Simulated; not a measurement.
Consider the cleavage of the Ge–Sn bond: `[CH3][SnH2][GeH3]` + `OC(F)(F)F` → `FC(F)(F)[O][GeH3]` + `[CH3][SnH3]`.

Computed with an electronic-structure code on PBE0-D4/def2-TZVP structures; ΔE is electronic, products minus reactants. CCSD(T)/CBS adds triple-zeta CCSD(T) − MP2 to the extrapolated MP2 energy (def2 sets, frozen cores). Functionals use def2-TZVPP. def2 core potentials past Kr. For Ge, Sn outer-core shells are correlated without core-valence functions, which leaves a few kJ/mol of doubt a bond. Scalar relativity is left out up to krypton. One conformer a species, not always the lowest.

CCSD(T)/CBS gives +4.5 kcal/mol.

Another level gave +4.2 kcal/mol. Which?
A. LDA (SPW92)/def2-TZVPP
B. r2SCAN0/def2-TZVPP
C. RPA@PBE/def2-TZVPP
D. CCSD/def2-TZVPP

B. r2SCAN0 4.2, RPA@PBE/def2-TZVPP 0.9, LDA (SPW92) 6.0, CCSD/def2-TZVPP 2.2 kcal/mol.

What do rigid-rotor, harmonic-oscillator terms from PBE0-D4/def2-TZVP frequencies (298.15 K, 1 bar) make of the CCSD(T)/CBS value? (Best estimate.)

Computed: ΔZPE = -2.0 kcal/mol, ΔH = +2.2 kcal/mol, ΔS = -18 J/(mol·K), ΔG = +3.5 kcal/mol. Modes under 50 cm⁻¹ make the entropy rough.

Largest T1 diagnostic among the species: 0.012.

At CCSD(T), def2-SVP lies −2.4 kcal/mol from the extrapolated value and def2-TZVPP −2.2 kcal/mol. Leaving LDA and LC-ωPBE aside and taking each functional with its dispersion term where it has one, the values, not all of them listed here, spread over 6.4 kcal/mol, from B97M-V to PBE-D4.

CCSD(T)/CBS has its own doubt, a few kJ/mol and more with outer-core shells, so smaller differences from it don't rank the levels.

Wall times of runs on species here (6 to 11 atoms): PBE-D4/def2-TZVPP single point (4 runs), 0.9 to 2.8 s each on 2 to 4 threads; LC-wPBE/def2-TZVPP single point (2 runs), 1.2 to 2.8 s each on 4 threads; PBE0-D4/def2-TZVP relaxation (4 runs), 4.8 to 54 s each on 2 to 4 threads; PBE0-D4/def2-TZVP vibrational analysis (4 runs), 30 s to 3.1 min each on 2 to 4 threads. They ran on AMD EPYC 9R45 or Arm Neoverse V1 (where recorded). Some hosts were shared, and the program was a development build.
